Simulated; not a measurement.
The numbers below are computed, except where a source is named.
Q: The table gives one normalised radial function P(r) = r R(r) (large component) of Lv in [Rn] 5f14 6d9.5 7s2 7p4.5 (r in bohr). Code: a radial shooting solver on a logarithmic mesh with Libxc functionals. Model: Dirac Kohn-Sham, PBE, spin-unpolarised, spherical densities, finite nucleus; open shells fill j = l - 1/2 first; Fermi nuclear charge, rms radius 6.12 fm (estimated from 0.836 A^(1/3) + 0.57 fm).

r            P
0.0008282   0.0008
0.0009719   0.0011
0.001141    0.0014
0.001338    0.0019
0.001571    0.0025
0.001843    0.0032
0.002163    0.0042
0.002559    0.0056
0.003003    0.0073
0.003524    0.0094
0.004135    0.0122
0.004853    0.0155
0.005695    0.0197
0.006683    0.0247
0.007905    0.0310
0.009277    0.0380
0.01089     0.0456
0.01278     0.0537
0.01499     0.0617
0.01759     0.0685
0.02065     0.0728
0.02442     0.0729
0.02866     0.0669
0.03363     0.0531
0.03947     0.0306
0.04632     0.0002
0.05436    -0.0350
0.06379    -0.0690
0.07546    -0.0936
0.08855    -0.0964
0.1039     -0.0719
0.1219     -0.0205
0.1431      0.0465
0.1679      0.1068
0.1971      0.1333
0.2331      0.1031
0.2736      0.0203
0.321      -0.0863
0.3767     -0.1684
0.4421     -0.1801
0.5188     -0.1033
0.6088      0.0380
0.7202      0.1928
0.8452      0.2797
0.9918      0.2654
1.164       0.1469
1.366      -0.0437
1.603      -0.2558
1.881      -0.4405
2.225      -0.5693
2.611      -0.6172
3.064      -0.5977
3.596      -0.5270
4.22       -0.4260
4.952      -0.3162
5.811      -0.2150
6.874      -0.1292
8.067      -0.0708
9.467      -0.0340
11.11      -0.0140

Which n and l does it have? It may be an empty orbital.

A: n = 7, l = 1: the number of nodes gives n - l - 1 = 5, the rise at small r points to l (this Dirac orbital starts outside the nucleus as r^gamma with gamma = sqrt((l + 1)^2 - (Z/c)^2) = 1.81; the j = 3/2 orbital of l + 1 starts with the same power, but with a smaller coefficient, and then steepens), and the extent must fit the shell. The curve is that of 7p3/2; the two j differ most near the nucleus, where j = l - 1/2 has the larger amplitude, and in heavy atoms j = l - 1/2 is also the more compact. 7p3/2: eigenvalue -4.077 eV, 5 radial nodes at r = 0.0464, 0.128, 0.282, 0.585, 1.32 bohr, <r> = 3.33 bohr, 90 % of the charge inside 5.03 bohr.

The calculation behind this needed 0.25 s on one thread (processor not recorded).
